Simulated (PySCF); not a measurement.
Cost of one run: core-ionisation job, `CCC#CB(Cl)Cl`.

Method: delta-SCF UKS SCAN, pcX-2 on the ionised atom, pcseg-1 elsewhere, non-relativistic (PySCF 2.14.0). Geometry: PBE0-D3(BJ)/def2-SVP. Work: ΔSCF core ionisation, 7 holes, density fitting. The input is one job of a driver script: a line of settings, then coordinates in Å.

Command:
```bash
OMP_NUM_THREADS=1 python probes_run.py task.json out
```

Input:
```
{"job": {"kind": "xps", "x2c": false}, "charge": 0, "multiplicity": 1}
C     -2.055059     0.237508     0.168319
C     -0.990084    -0.832129     0.400968
C      0.371059    -0.358524     0.221417
C      1.508855     0.056806     0.067699
B      2.914722     0.559712    -0.118409
Cl     3.228394     2.265046    -0.372737
Cl     4.270749    -0.551631    -0.085562
H     -1.925152     1.080081     0.862686
H     -1.998068     0.633586    -0.855841
H     -3.059828    -0.182798     0.319654
H     -1.148688    -1.690869    -0.274563
H     -1.073523    -1.243484     1.422471
```

Hardware: one thread, Arm Neoverse V2 (aarch64) (shared host). PySCF's memory limit was set to 1760 MB.

Question: How large is the largest of the mixed bases?

Answer: 173 functions.

Question: Estimate the wall time.

Answer: About 48 s. The run took 132 SCF cycles in all, 6.9 s a hole on average.

Question: How much memory does it need at the peak?

Answer: About 0.62 GiB. Peak memory is the resident size of the whole Python process, interpreter and libraries included.

Question: At this speed, how long would 5000 such jobs take on 64 cores, one job a core?

Answer: 5000/64 gives 79 rounds of 48 s, about 63 min of wall time and 67 core-hours, if the jobs don't slow each other.

Times come from a shared host and carry two figures at best.
